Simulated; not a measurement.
A set of 12 reactions (ligand exchange), with CCSD(T)/CBS values in kJ/mol:

```json
{"reaction": "`N[SiH2]C(=O)O` + `CCO` → `CCO[SiH2]N` + `O=CO`", "ΔE": "-118.9"}
{"reaction": "`[NH2][GeH2][O][SiH](N)Cl` + `N[SiH](N)F` → `N[Si@H](F)N[Si@@H](N)Cl` + `[NH2][GeH2][OH]`", "ΔE": "67.0"}
{"reaction": "`N[SiH2]O[SiH](N)F` + `N[SiH](O)Cl` → `N[SiH2]O[SiH](N)Cl` + `N[SiH](O)F`", "ΔE": "0.4"}
{"reaction": "`[F][Nb]([F])([F])=[S]` + NH₃ → `[NH2][Nb]([F])([F])=[S]` + H–F", "ΔE": "55.7"}
{"reaction": "`O[Si@@H](F)N[Si@@H](O)F` + `O[SiH2]F` → `O[SiH](F)O[SiH2]F` + `N[SiH](O)F`", "ΔE": "-51.6"}
{"reaction": "`[F][Ti]([SH])([Cl])[Cl]` + H₂S → `[SH][Ti]([SH])([Cl])[Cl]` + H–F", "ΔE": "55.8"}
{"reaction": "`[NH2][Ti]([F])([F])[F]` + H₂Se → `[F][Ti]([F])([F])[SeH]` + NH₃", "ΔE": "-23.2"}
{"reaction": "`N[CH2][Al]([OH])[OH]` + H–F → `[OH][Al]([OH])[F]` + CH₃NH₂", "ΔE": "-198.7"}
{"reaction": "`[CH3][AlH][S][GeH3]` + `BC(=C)O` → `BC(=C)[O][GeH3]` + `[CH3][AlH][SH]`", "ΔE": "31.7"}
{"reaction": "`BNCC` + `COCN` → `BNCOC` + `CCN`", "ΔE": "12.5"}
{"reaction": "`N=C(F)O[SiH3]` + `OC(F)[SiH3]` → `FC([SiH3])O[SiH3]` + `N=C(O)F`", "ΔE": "-16.7"}
{"reaction": "`B[SiH2][SiH3]` + `B[SiH2]O` → `BO[SiH2]B` + `[SiH3][SiH3]`", "ΔE": "-156.2"}
```

Computed with an electronic-structure code on PBE0-D4/def2-TZVP structures; ΔE is electronic, products minus reactants. CCSD(T)/CBS adds triple-zeta CCSD(T) − MP2 to the extrapolated MP2 energy (def2 sets, frozen cores). This one scheme is used for every species. Functionals use def2-TZVPP. B3LYP here is the variant with VWN-RPA as its local correlation; programs differ in this. def2 core potentials past Kr. For Ge, Nb, Se, Ti outer-core shells are correlated without core-valence functions, which leaves a few kJ/mol of doubt a bond. Scalar relativity is left out up to krypton. One conformer a species, not always the lowest.

Task: Give the mean, mean absolute and largest difference (level minus CCSD(T)/CBS, kJ/mol) for: PBE0-D4, B3LYP-D4, ωB97X-V, ωB97M-V, B2PLYP, PBE, B3LYP, HF/def2-TZVPP, MP2/def2-TZVPP, CCSD/def2-TZVPP, HF/def2-QZVPP, MP2/def2-QZVPP, MP2/CBS(def2), CCSD/CBS(def2). (Best estimate.)

Result: Computed: 
| level | mean | mean absolute | largest |
| --- | --- | --- | --- |
| PBE0-D4 | 3.7 | 5.1 | 10.1 |
| B3LYP-D4 | 1.5 | 3.8 | 16.7 |
| ωB97X-V | 4.2 | 5.5 | 29.8 |
| ωB97M-V | 3.3 | 4.5 | 22.4 |
| B2PLYP | -0.4 | 4.9 | 12.9 |
| PBE | 6.0 | 7.9 | 19.4 |
| B3LYP | 2.1 | 6.6 | 28.1 |
| HF/def2-TZVPP | -1.3 | 14.3 | 41.7 |
| MP2/def2-TZVPP | -3.2 | 3.8 | -14.1 |
| CCSD/def2-TZVPP | 0.8 | 4.5 | 18.9 |
| HF/def2-QZVPP | -1.7 | 15.1 | 43.0 |
| MP2/def2-QZVPP | -3.5 | 3.7 | -18.0 |
| MP2/CBS(def2) | -3.5 | 4.0 | -21.7 |
| CCSD/CBS(def2) | 0.5 | 2.7 | 11.3 |

The largest T1 diagnostic in the set is 0.027, for `[SH][Ti]([SH])([Cl])[Cl]` (customary mark 0.02).

CCSD(T)/CBS is a level of theory with its own doubt, and the functionals carry their triple-zeta basis error, so these figures describe this set and don't rank the functionals.

Wall times of runs on species here (2 to 14 atoms): PBE0-D4/def2-TZVPP single point (44 runs), 0.15 to 15 s each on 2 to 4 threads, plus one NVIDIA H100 GPU for 5 of the runs; B97M-V/def2-TZVPP single point (32 runs), 0.45 to 30 s each on 2 to 4 threads; wB97M-V/def2-TZVPP single point (44 runs), 0.55 to 36 s each on 2 to 4 threads, plus one NVIDIA H100 GPU for 5 of the runs; CCSD(T)/def2-QZVPP single point (8 runs), 0.75 s to 8 min each on 2 threads, plus one NVIDIA H100 GPU for 3 of the runs; PBE0-D4/def2-TZVP relaxation (44 runs), 0.6 s to 2.1 min each on 2 to 4 threads, plus one NVIDIA H100 GPU for 5 of the runs; PBE0-D4/def2-TZVP vibrational analysis (32 runs), 1.2 s to 6.5 min each on 2 to 4 threads. They ran on various AMD EPYC, Arm Neoverse and Intel Xeon processors (where recorded). Some hosts and some GPUs were shared with other jobs. The program was a development build.
